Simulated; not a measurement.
Neutral americium, 95 electrons, occupied as [Rn] 5f7 7s2 (the NIST ground configuration). Calculated with a radial shooting solver on a logarithmic mesh with Libxc functionals: scalar-relativistic Kohn-Sham, r2SCAN, spin-polarised, spherical densities, finite nucleus; open shells are filled with parallel spins first (spin-orbit coupling, left out, can overturn this in heavy ions); meta-GGA in the generalised Kohn-Sham scheme; Fermi nuclear charge, rms radius 5.9048 fm.

Local quantities along the radius. ELF = 1/(1 + alpha^2) is the electron localisation function; alpha = (tau - tau_W)/tau_unif compares the Pauli kinetic energy density with that of the uniform gas (summed over spins); r v_xc is r times the local exchange-correlation potential of spin up (hartree bohr, multiplicative part alone). tau is taken from the large components.

r (bohr)    ELF    alpha   r v_xc
0.001715  0.999  0.02862  -0.2569
0.002381  0.999  0.03790  -0.3115
0.003332  0.997  0.05519  -0.3779
0.004662  0.992  0.09024  -0.4537
0.006524  0.972   0.1706  -0.5388
0.00913   0.876   0.3756  -0.6247
0.01278   0.570   0.8688  -0.5809
0.01788   0.337    1.402  -0.6347
0.02502   0.486    1.028  -0.7918
0.03473   0.726   0.6148   -1.015
0.0486    0.662   0.7151   -1.088
0.068     0.359    1.338   -1.009
0.09516   0.559   0.8890   -1.355
0.1332    0.678   0.6896   -1.516
0.1863    0.313    1.481   -1.205
0.2607    0.634   0.7602   -1.768
0.3649    0.625   0.7740   -1.699
0.5065    0.305    1.509   -1.346
0.7088    0.644   0.7430   -1.722
0.9918    0.467    1.068   -1.573
1.388     0.504   0.9914   -1.480
1.942     0.506   0.9872   -1.239
2.718     0.175    2.173  -0.8124
3.803     0.302    1.522  -0.7763
5.322     0.858   0.4075  -0.8231
7.387     0.955   0.2181  -0.3730
10.34     0.881   0.3668    1.025

On this mesh the ELF has minima near r = 0.018, 0.068, 0.19, 0.51, 1.2, 3.2 bohr, which separate the shells, and maxima near 0.041 (0.74), 0.11 (0.69), 0.31 (0.72), 0.71 (0.64), 1.6 (0.56), 7.4 (0.95).

The calculation behind this took 2.5 s (wall time) on one thread (processor not recorded).
